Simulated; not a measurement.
Nudged elastic band run: ClH7O5W

The input (input.yaml):

```yaml
crystal:
  periodic: [false, false, false]
  atoms:
    - { symbol: W, position_ang: [0.157251, 0.11874, -0.06386] }
    - { symbol: Cl, position_ang: [0.380765, -1.28645, 2.028327] }
    - { symbol: O, position_ang: [1.890521, -0.510786, -0.2873] }
    - { symbol: H, position_ang: [2.435749, -1.080712, 0.233433] }
    - { symbol: O, position_ang: [0.325121, 1.887728, -0.807305] }
    - { symbol: H, position_ang: [-0.201825, 2.267246, -1.493544] }
    - { symbol: O, position_ang: [-1.451253, 0.572816, 0.763473] }
    - { symbol: H, position_ang: [-1.87554, 0.177252, 1.509812] }
    - { symbol: H, position_ang: [-0.562237, -1.351023, -0.268769] }
    - { symbol: O, position_ang: [-0.368623, -0.245797, -1.886563] }
    - { symbol: H, position_ang: [-0.101773, 0.426682, -2.495514] }
    - { symbol: O, position_ang: [1.113075, 1.458139, 1.586922] }
    - { symbol: H, position_ang: [1.418246, 2.328252, 1.367893] }
    - { symbol: H, position_ang: [1.447823, 1.145613, 2.416896] }
basis:
  gaussian: { orbitals: def2-SVP }
hamiltonian:
  xc: hf
neb:
  order_check: false
  images: 5
  f_tol: 0.05
  max_iterations: 60
  final_atoms:
    - { symbol: W, position_ang: [0.3620169, 0.55281701, -0.22718242] }
    - { symbol: Cl, position_ang: [-0.69218389, 0.00505133, 4.0072842] }
    - { symbol: O, position_ang: [2.18717215, 0.24314807, -0.68319912] }
    - { symbol: H, position_ang: [2.43445949, 0.06918235, -1.58043928] }
    - { symbol: O, position_ang: [0.08470489, 2.21966531, -1.03889535] }
    - { symbol: H, position_ang: [-0.29550689, 2.38828957, -1.89130454] }
    - { symbol: O, position_ang: [-1.21003852, 0.5647504, 0.73865481] }
    - { symbol: H, position_ang: [-1.59158275, 0.23664731, 1.54161533] }
    - { symbol: H, position_ang: [0.15486907, -1.12594346, -0.18751132] }
    - { symbol: O, position_ang: [-0.16141975, 0.02923334, -2.02714242] }
    - { symbol: H, position_ang: [-0.27588873, -0.87657796, -2.26253947] }
    - { symbol: O, position_ang: [1.21578708, 0.67561433, 1.49341353] }
    - { symbol: H, position_ang: [2.15726723, 0.56636461, 1.52790031] }
    - { symbol: H, position_ang: [0.23764373, 0.35945778, 3.19324675] }
  initial_path:
    images:
      - { positions_ang: [[0.157251, 0.11874, -0.06386], [0.380765, -1.28645, 2.028327], [1.890521, -0.510786, -0.2873], [2.435749, -1.080712, 0.233433], [0.325121, 1.887728, -0.807305], [-0.201825, 2.267246, -1.493544], [-1.451253, 0.572816, 0.763473], [-1.87554, 0.177252, 1.509812], [-0.562237, -1.351023, -0.268769], [-0.368623, -0.245797, -1.886563], [-0.101773, 0.426682, -2.495514], [1.113075, 1.458139, 1.586922], [1.418246, 2.328252, 1.367893], [1.447823, 1.145613, 2.416896]] }
      - { positions_ang: [[0.09484057, 0.08270673, -0.03093945], [0.30658928, -0.83045395, 2.27472127], [1.89488381, -0.36621604, -0.22353515], [2.35615956, -1.06828638, 0.11865754], [0.23478471, 1.90782065, -0.54525526], [-0.33863389, 2.27648282, -1.22775596], [-1.62202534, 0.41466283, 0.56425157], [-1.99709516, 0.12213074, 1.38432772], [-0.40967016, -1.46969009, -0.15097866], [-0.30016341, -0.17705054, -1.89099691], [0.0568191, 0.52418121, -2.42853167], [1.25946507, 1.47001705, 1.25649822], [1.711236, 1.89285916, 1.27466556], [1.36010985, 1.12853582, 2.22877218]] }
      - { positions_ang: [[0.03243014, 0.04667346, 0.00198109], [0.23241356, -0.37445791, 2.52111554], [1.89924662, -0.22164608, -0.15977029], [2.27657011, -1.05586076, 0.00388208], [0.14444843, 1.92791329, -0.28320553], [-0.47544278, 2.28571963, -0.96196792], [-1.79279767, 0.25650967, 0.36503014], [-2.11865031, 0.06700949, 1.25884343], [-0.25710331, -1.58835719, -0.03318831], [-0.23170382, -0.10830408, -1.89543082], [0.21541121, 0.62168042, -2.36154933], [1.40585514, 1.48189509, 0.92607444], [2.004226, 1.45746632, 1.18143812], [1.27239669, 1.11145865, 2.04064836]] }
      - { positions_ang: [[-0.02998029, 0.01064019, 0.03490164], [0.15823784, 0.08153814, 2.76750981], [1.90360942, -0.07707612, -0.09600544], [2.19698067, -1.04343515, -0.11089338], [0.05411214, 1.94800594, -0.02115579], [-0.61225167, 2.29495645, -0.69617987], [-1.96357001, 0.0983565, 0.16580871], [-2.24020547, 0.01188823, 1.13335915], [-0.10453647, -1.70702428, 0.08460203], [-0.16324423, -0.03955762, -1.89986473], [0.37400331, 0.71917962, -2.294567], [1.55224521, 1.49377314, 0.59565067], [2.29721599, 1.02207348, 1.08821068], [1.18468354, 1.09438147, 1.85252454]] }
      - { positions_ang: [[0.10068544, 0.1913658, -0.05245972], [-0.12523607, 0.05604254, 3.18076794], [1.99813033, 0.02966528, -0.29173667], [2.27614027, -0.67256265, -0.60074202], [0.06430972, 2.03855906, -0.36040231], [-0.50667008, 2.32606749, -1.09455476], [-1.71239284, 0.25382113, 0.35675741], [-2.02399789, 0.08680792, 1.26944454], [-0.01806796, -1.51333067, -0.00610242], [-0.16263607, -0.0166273, -1.94229063], [0.15737263, 0.18726043, -2.28389116], [1.4400925, 1.22105353, 0.89490495], [2.25056641, 0.87017052, 1.23477389], [0.8690036, 0.84940691, 2.29943194]] }
      - { positions_ang: [[0.23135117, 0.37209141, -0.13982107], [-0.40870998, 0.03054693, 3.59402607], [2.09265124, 0.13640667, -0.48746789], [2.35529988, -0.30169015, -1.09059065], [0.07450731, 2.12911219, -0.69964883], [-0.40108848, 2.35717853, -1.49292965], [-1.46121568, 0.40928577, 0.54770611], [-1.80779032, 0.16172762, 1.40552993], [0.06840056, -1.31963707, -0.09680687], [-0.16202791, 0.00630302, -1.98471652], [-0.05925805, -0.34465876, -2.27321531], [1.32793979, 0.94833393, 1.19415924], [2.20391682, 0.71826757, 1.3813371], [0.55332367, 0.60443234, 2.74633935]] }
      - { positions_ang: [[0.3620169, 0.55281701, -0.22718242], [-0.69218389, 0.00505133, 4.0072842], [2.18717215, 0.24314807, -0.68319912], [2.43445949, 0.06918235, -1.58043928], [0.08470489, 2.21966531, -1.03889535], [-0.29550689, 2.38828957, -1.89130454], [-1.21003852, 0.5647504, 0.73865481], [-1.59158275, 0.23664731, 1.54161533], [0.15486907, -1.12594346, -0.18751132], [-0.16141975, 0.02923334, -2.02714242], [-0.27588873, -0.87657796, -2.26253947], [1.21578708, 0.67561433, 1.49341353], [2.15726723, 0.56636461, 1.52790031], [0.23764373, 0.35945778, 3.19324675]] }
```

Command:

```bash
$ dft run input.yaml --threads 4 --pin off --max-ram 5120MiB --backend cpu --events-out ev --progress --plain --runs-dir out
```

Output, in part (warnings, iteration lines):

```
NEB end point (image 0): max|allowed force component| = 1.632e-2 eV/Å (the criterion of neb.relax_end_points is 1.000e-2)
NEB end point (image 6): max|allowed force component| = 2.786e-2 eV/Å (the criterion of neb.relax_end_points is 1.000e-2)
NEB iter   1: max|band force component| = 1.669e2 eV/Å  barrier→ = 31.6487 eV  barrier← = 31.3794 eV  Δτ_max = 0.2000 Å  (442 SCF iters)
NEB iter   2: max|band force component| = 1.654e1 eV/Å  barrier→ = 6.1051 eV  barrier← = 5.8357 eV  Δτ_max = 0.2000 Å  (243 SCF iters)
NEB iter   3: max|band force component| = 1.112e1 eV/Å  barrier→ = 3.6525 eV  barrier← = 3.3832 eV  Δτ_max = 0.2000 Å  (247 SCF iters)
NEB iter   4: max|band force component| = 4.800e0 eV/Å  barrier→ = 2.6616 eV  barrier← = 2.3923 eV  Δτ_max = 0.2000 Å  (240 SCF iters)
NEB iter   5: max|band force component| = 2.889e0 eV/Å  barrier→ = 2.1057 eV  barrier← = 1.8364 eV  Δτ_max = 0.2000 Å  (229 SCF iters)
NEB iter   6: max|band force component| = 1.851e0 eV/Å  barrier→ = 1.8111 eV  barrier← = 1.5418 eV  Δτ_max = 0.2000 Å  (223 SCF iters)
NEB iter   7: max|band force component| = 1.416e0 eV/Å  barrier→ = 1.7085 eV  barrier← = 1.4391 eV  Δτ_max = 0.1977 Å  (218 SCF iters)
NEB iter   8: max|band force component| = 7.000e-1 eV/Å  barrier→ = 1.6712 eV  barrier← = 1.4018 eV  Δτ_max = 0.2000 Å  (223 SCF iters)
NEB iter   9: max|band force component| = 9.752e-1 eV/Å  barrier→ = 1.6100 eV  barrier← = 1.3406 eV  Δτ_max = 0.1013 Å  (235 SCF iters)
NEB iter  10: max|band force component| = 6.170e-1 eV/Å  barrier→ = 1.6528 eV  barrier← = 1.3835 eV  Δτ_max = 0.0848 Å  (221 SCF iters)
NEB iter  11: max|band force component| = 5.104e-1 eV/Å  barrier→ = 1.6853 eV  barrier← = 1.4160 eV  Δτ_max = 0.1008 Å  (225 SCF iters)
NEB iter  12: max|band force component| = 8.607e-1 eV/Å  barrier→ = 1.6758 eV  barrier← = 1.4065 eV  Δτ_max = 0.0503 Å  (222 SCF iters)
NEB iter  13: max|band force component| = 8.885e-1 eV/Å  barrier→ = 1.6309 eV  barrier← = 1.3615 eV  Δτ_max = 0.0501 Å  (219 SCF iters)
NEB iter  14: max|band force component| = 6.287e-1 eV/Å  barrier→ = 1.5573 eV  barrier← = 1.2879 eV  Δτ_max = 0.1006 Å  (226 SCF iters)
NEB iter  15: max|band force component| = 7.345e-1 eV/Å  barrier→ = 1.4761 eV  barrier← = 1.2068 eV  Δτ_max = 0.0502 Å  (221 SCF iters)
NEB iter  16: max|band force component| = 3.233e-1 eV/Å  barrier→ = 1.4138 eV  barrier← = 1.1444 eV  CI = image 3  Δτ_max = 0.1000 Å  (226 SCF iters)
NEB iter  17: max|band force component| = 4.103e-1 eV/Å  barrier→ = 1.4435 eV  barrier← = 1.1741 eV  CI = image 3  Δτ_max = 0.0503 Å  (224 SCF iters)
NEB iter  18: max|band force component| = 4.364e-1 eV/Å  barrier→ = 1.4170 eV  barrier← = 1.1476 eV  CI = image 3  Δτ_max = 0.0501 Å  (228 SCF iters)
NEB iter  19: max|band force component| = 4.697e-1 eV/Å  barrier→ = 1.3881 eV  barrier← = 1.1187 eV  CI = image 3  Δτ_max = 0.1003 Å  (229 SCF iters)
NEB iter  20: max|band force component| = 5.461e-1 eV/Å  barrier→ = 1.3272 eV  barrier← = 1.0579 eV  CI = image 3  Δτ_max = 0.2000 Å  (223 SCF iters)
NEB iter  21: max|band force component| = 7.910e-1 eV/Å  barrier→ = 1.2419 eV  barrier← = 0.9725 eV  CI = image 3  Δτ_max = 0.1995 Å  (220 SCF iters)
NEB iter  22: max|band force component| = 1.060e0 eV/Å  barrier→ = 1.1058 eV  barrier← = 0.8364 eV  CI = image 3  Δτ_max = 0.1998 Å  (217 SCF iters)
NEB iter  23: max|band force component| = 1.637e0 eV/Å  barrier→ = 0.9954 eV  barrier← = 0.7260 eV  CI = image 3  Δτ_max = 0.2000 Å  (224 SCF iters)
NEB iter  24: max|band force component| = 2.090e0 eV/Å  barrier→ = 1.0770 eV  barrier← = 0.8077 eV  CI = image 3  Δτ_max = 0.2000 Å  (221 SCF iters)
NEB iter  25: max|band force component| = 2.326e0 eV/Å  barrier→ = 1.1732 eV  barrier← = 0.9039 eV  CI = image 3  Δτ_max = 0.2000 Å  (221 SCF iters)
NEB iter  26: max|band force component| = 1.958e0 eV/Å  barrier→ = 1.0848 eV  barrier← = 0.8155 eV  CI = image 3  Δτ_max = 0.2000 Å  (219 SCF iters)
NEB iter  27: max|band force component| = 1.593e0 eV/Å  barrier→ = 0.8981 eV  barrier← = 0.6287 eV  CI = image 3  Δτ_max = 0.1570 Å  (221 SCF iters)
NEB iter  28: max|band force component| = 2.018e0 eV/Å  barrier→ = 1.0136 eV  barrier← = 0.7442 eV  CI = image 3  Δτ_max = 0.2000 Å  (226 SCF iters)
NEB iter  29: max|band force component| = 1.196e0 eV/Å  barrier→ = 0.7552 eV  barrier← = 0.4859 eV  CI = image 3  Δτ_max = 0.1443 Å  (223 SCF iters)
NEB iter  30: max|band force component| = 1.581e0 eV/Å  barrier→ = 1.0001 eV  barrier← = 0.7308 eV  CI = image 3  Δτ_max = 0.1036 Å  (225 SCF iters)
NEB iter  31: max|band force component| = 1.780e0 eV/Å  barrier→ = 0.9541 eV  barrier← = 0.6847 eV  CI = image 3  Δτ_max = 0.1951 Å  (223 SCF iters)
NEB iter  32: max|band force component| = 1.848e0 eV/Å  barrier→ = 0.9763 eV  barrier← = 0.7069 eV  CI = image 3  Δτ_max = 0.1950 Å  (224 SCF iters)
NEB iter  33: max|band force component| = 1.991e0 eV/Å  barrier→ = 1.0360 eV  barrier← = 0.7666 eV  CI = image 3  Δτ_max = 0.1976 Å  (223 SCF iters)
NEB iter  34: max|band force component| = 2.260e0 eV/Å  barrier→ = 1.1445 eV  barrier← = 0.8751 eV  CI = image 3  Δτ_max = 0.1991 Å  (230 SCF iters)
NEB iter  35: max|band force component| = 9.176e-1 eV/Å  barrier→ = 0.6759 eV  barrier← = 0.4066 eV  CI = image 3  Δτ_max = 0.2000 Å  (233 SCF iters)
NEB iter  36: max|band force component| = 9.182e-1 eV/Å  barrier→ = 0.7003 eV  barrier← = 0.4310 eV  CI = image 3  Δτ_max = 0.2000 Å  (219 SCF iters)
NEB iter  37: max|band force component| = 1.554e0 eV/Å  barrier→ = 1.1111 eV  barrier← = 0.8417 eV  CI = image 3  Δτ_max = 0.0997 Å  (225 SCF iters)
NEB iter  38: max|band force component| = 1.772e0 eV/Å  barrier→ = 0.9966 eV  barrier← = 0.7273 eV  CI = image 3  Δτ_max = 0.1475 Å  (224 SCF iters)
NEB iter  39: max|band force component| = 2.283e0 eV/Å  barrier→ = 1.0644 eV  barrier← = 0.7951 eV  CI = image 3  Δτ_max = 0.1448 Å  (219 SCF iters)
NEB iter  40: max|band force component| = 2.095e0 eV/Å  barrier→ = 1.1319 eV  barrier← = 0.8625 eV  CI = image 3  Δτ_max = 0.1055 Å  (222 SCF iters)
NEB iter  41: max|band force component| = 2.188e0 eV/Å  barrier→ = 1.1162 eV  barrier← = 0.8469 eV  CI = image 3  Δτ_max = 0.0532 Å  (228 SCF iters)
NEB iter  42: max|band force component| = 2.371e0 eV/Å  barrier→ = 1.1688 eV  barrier← = 0.8994 eV  CI = image 3  Δτ_max = 0.1991 Å  (228 SCF iters)
NEB iter  43: max|band force component| = 3.227e0 eV/Å  barrier→ = 1.5536 eV  barrier← = 1.2843 eV  CI = image 3  Δτ_max = 0.1004 Å  (220 SCF iters)
NEB iter  44: max|band force component| = 2.981e0 eV/Å  barrier→ = 1.4925 eV  barrier← = 1.2231 eV  CI = image 3  Δτ_max = 0.2000 Å  (226 SCF iters)
NEB iter  45: max|band force component| = 1.987e0 eV/Å  barrier→ = 1.1703 eV  barrier← = 0.9009 eV  CI = image 3  Δτ_max = 0.2000 Å  (225 SCF iters)
NEB iter  46: max|band force component| = 1.946e0 eV/Å  barrier→ = 1.0553 eV  barrier← = 0.7859 eV  CI = image 3  Δτ_max = 0.1828 Å  (223 SCF iters)
NEB iter  47: max|band force component| = 1.980e0 eV/Å  barrier→ = 1.0720 eV  barrier← = 0.8027 eV  CI = image 3  Δτ_max = 0.2000 Å  (223 SCF iters)
NEB iter  48: max|band force component| = 2.015e0 eV/Å  barrier→ = 1.1457 eV  barrier← = 0.8763 eV  CI = image 3  Δτ_max = 0.1816 Å  (223 SCF iters)
NEB iter  49: max|band force component| = 2.183e0 eV/Å  barrier→ = 1.1144 eV  barrier← = 0.8450 eV  CI = image 3  Δτ_max = 0.0981 Å  (224 SCF iters)
NEB iter  50: max|band force component| = 2.374e0 eV/Å  barrier→ = 1.1997 eV  barrier← = 0.9303 eV  CI = image 3  Δτ_max = 0.0235 Å  (229 SCF iters)
NEB iter  51: max|band force component| = 2.498e0 eV/Å  barrier→ = 1.2319 eV  barrier← = 0.9625 eV  CI = image 3  Δτ_max = 0.1987 Å  (232 SCF iters)
NEB iter  52: max|band force component| = 1.840e0 eV/Å  barrier→ = 0.9919 eV  barrier← = 0.7225 eV  CI = image 3  Δτ_max = 0.1999 Å  (225 SCF iters)
NEB iter  53: max|band force component| = 2.176e0 eV/Å  barrier→ = 1.1747 eV  barrier← = 0.9054 eV  CI = image 3  Δτ_max = 0.0862 Å  (225 SCF iters)
NEB iter  54: max|band force component| = 2.245e0 eV/Å  barrier→ = 1.1736 eV  barrier← = 0.9043 eV  CI = image 3  Δτ_max = 0.0306 Å  (228 SCF iters)
NEB iter  55: max|band force component| = 2.262e0 eV/Å  barrier→ = 1.2101 eV  barrier← = 0.9407 eV  CI = image 3  Δτ_max = 0.1977 Å  (212 SCF iters)
NEB iter  56: max|band force component| = 1.839e0 eV/Å  barrier→ = 1.0062 eV  barrier← = 0.7369 eV  CI = image 3  Δτ_max = 0.1993 Å  (225 SCF iters)
NEB iter  57: max|band force component| = 1.858e0 eV/Å  barrier→ = 1.0578 eV  barrier← = 0.7884 eV  CI = image 3  Δτ_max = 0.1413 Å  (228 SCF iters)
NEB iter  58: max|band force component| = 2.098e0 eV/Å  barrier→ = 1.1602 eV  barrier← = 0.8909 eV  CI = image 3  Δτ_max = 0.1440 Å  (230 SCF iters)
NEB iter  59: max|band force component| = 2.300e0 eV/Å  barrier→ = 1.1239 eV  barrier← = 0.8546 eV  CI = image 3  Δτ_max = 0.0656 Å  (229 SCF iters)
NEB iter  60: max|band force component| = 2.207e0 eV/Å  barrier→ = 1.2046 eV  barrier← = 0.9352 eV  CI = image 3  Δτ_max = 0.1174 Å  (229 SCF iters)
Error: NEB band did not converge after 60 iterations: max|band force component| = 2.21e0 eV/Å (threshold 5.0e-2); raise `neb.max_iterations` in a new run, which can start from the last band evaluated (`neb.initial_path`, with `crystal.atoms` and `neb.final_atoms` set to its first and last images), …
```

The run ended unconverged. The band didn't meet its force threshold, so its energies are provisional: the largest band force was still 2.21 eV/Å, and over the last iterations the top moved between 1.12 and 1.20 eV. Neighbouring images lie up to 3.1 Å apart, so the band is torn or far too coarse. The orbitals stay closed-shell, which can raise the energy where a bond breaks towards radicals; this wasn't checked here.

Final band (atoms are numbered from 1 in the order of the input):

| image | path coordinate (Å) | energy (kJ/mol) | W1–Cl2 (Å) | O12–H14 (Å) | Cl2–H14 (Å) |
| --- | --- | --- | --- | --- | --- |
| 0 | 0.00 | 0.0 | 2.53 | 0.95 | 2.68 |
| 1 | 3.08 | 40.4 | 2.45 | 0.95 | 3.59 |
| 2 | 6.15 | 11.9 | 2.45 | 0.95 | 3.27 |
| 3 | 9.23 | 116.2 | 2.69 | 0.98 | 2.15 |
| 4 | 11.92 | 69.2 | 3.99 | 1.84 | 1.29 |
| 5 | 14.62 | 37.8 | 4.60 | 2.05 | 1.28 |
| 6 | 17.32 | 26.0 | 4.40 | 1.99 | 1.29 |

Run time: 9.5 min on 4 threads of Arm Neoverse V2, with other jobs on the host, peak memory 0.52 GiB.
